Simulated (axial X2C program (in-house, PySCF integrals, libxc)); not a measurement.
**Spin–orbit effects down a group: molecules with C, PBE0**

Calculated with an axial X2C code built on PySCF integrals, spin-free (one-electron X2C) or two-component (2c: spin–orbit coupling with atomic mean-field Coulomb and Gaunt terms, which also bring small scalar terms), in Dyall basis sets with cores contracted in-house; open shells are unrestricted.

Basis sets: Be dyall-cv3z, C dyall-v3z, Mg dyall-cv3z, Ra dyall-cv3z.

```tsv
molecule	spin-free state	Re (Å)	ωe (cm⁻¹)	De (eV)	2c state	Re 2c (Å)	ωe 2c (cm⁻¹)	De 2c (eV)
BeC	M_S = 1, Λ = 0	1.665	930.7	2.62	Ω = 1	1.665	930.7	2.62
MgC	M_S = 1, Λ = 0	2.075	544.9	1.74	Ω = 1	2.075	544.8	1.74
RaC	M_S = 1, Λ = 0	2.613	382.2	2.41	Ω = 1	2.606	384.1	2.42
```

(1) Work out the shifts from the spin-free to the two-component result.

Each entry is the lowest single determinant of a limited PBE0 search at one distance. De goes to single-determinant-based atoms at the same level (for ions the charge split of lowest energy) and is withheld (n/a) where an atom does not fit its ground term or J level. Main or longest-lived isotopes. One determinant is a doubtful description, or other states lie close, for BeC, MgC, RaC; these need not be ground states, and all values refer to the states named. Some open-shell Ω = 0 determinants are out of reach, so the Ω given for BeC, MgC, RaC need not be the lowest component. With several unpaired electrons the Ω given is that of one determinant, not necessarily of the lowest component. Some light 2c atoms are not at their ground J level, so De misses part of their lowering (0.04 eV or less). The functionals have no current term, which raises determinants with orbital currents.

Answers

(1) 

```json
{"molecule": "BeC", "2c state": "Ω = 1", "ΔRe (Å)": "0.000", "Δωe (cm⁻¹)": "0.0", "ΔDe (eV)": "0.00"}
{"molecule": "MgC", "2c state": "Ω = 1", "ΔRe (Å)": "0.000", "Δωe (cm⁻¹)": "-0.1", "ΔDe (eV)": "0.00"}
{"molecule": "RaC", "2c state": "Ω = 1", "ΔRe (Å)": "-0.007", "Δωe (cm⁻¹)": "1.9", "ΔDe (eV)": "0.01"}
```

Shifts of one unit in the last digit are rounding.

Run times: 6 timed runs behind this (inputs of 2 atoms) took 2.1 to 19 s of wall time each (median 2.5 s), on one thread of Arm Neoverse V1 or Arm Neoverse V2. The hosts were shared, so the times are rough.
